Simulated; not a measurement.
Results of a calculation; reference values are marked as such.
Ts, configuration [Rn] 5f14 6d10 7s2 7p4 6f1 (a chosen configuration; the ground configuration is not known). Level of theory: Dirac Kohn-Sham, LDA (Slater exchange, VWN5 correlation), spin-unpolarised, spherical densities, finite nucleus; open shells are shared between the two j in proportion to 2j + 1; Fermi nuclear charge, rms radius 6.13 fm (estimated from 0.836 A^(1/3) + 0.57 fm) (a radial shooting solver on a logarithmic mesh with Libxc functionals).

Unscreened Slater integrals over Kohn-Sham orbitals (cm^-1). Large and small components are both included.

| integral | value |
|---|---|
| F0(6f7/2,6f7/2) | 11708 |
| F2(6f7/2,6f7/2) | 6622.3 |
| F4(6f7/2,6f7/2) | 4467.4 |
| F6(6f7/2,6f7/2) | 3324.6 |
| F0(6f7/2,6f5/2) | 11712 |
| F2(6f7/2,6f5/2) | 6621.1 |
| F4(6f7/2,6f5/2) | 4466.0 |
| G2(6f7/2,6f5/2) | 6621.1 |
| G4(6f7/2,6f5/2) | 4466.0 |
| G6(6f7/2,6f5/2) | 3323.3 |
| F0(6f7/2,7p3/2) | 14619 |
| F2(6f7/2,7p3/2) | 1010.2 |
| G2(6f7/2,7p3/2) | 180.60 |
| G4(6f7/2,7p3/2) | 115.91 |
| F0(6f7/2,7p1/2) | 14637 |
| G4(6f7/2,7p1/2) | 56.351 |
| F0(6f5/2,6f5/2) | 11716 |
| F2(6f5/2,6f5/2) | 6619.9 |
| F4(6f5/2,6f5/2) | 4464.5 |
| F0(6f5/2,7p3/2) | 14645 |
| F2(6f5/2,7p3/2) | 1021.7 |
| G2(6f5/2,7p3/2) | 189.43 |
| G4(6f5/2,7p3/2) | 121.60 |
| F0(6f5/2,7p1/2) | 14664 |
| G2(6f5/2,7p1/2) | 94.524 |
| F0(7p3/2,7p3/2) | 68560 |
| F2(7p3/2,7p3/2) | 37530 |
| F0(7p3/2,7p1/2) | 77040 |
| G2(7p3/2,7p1/2) | 33245 |
| F0(7p1/2,7p1/2) | 92026 |

The run behind this took 0.33 s (wall time) on one thread (processor not recorded).
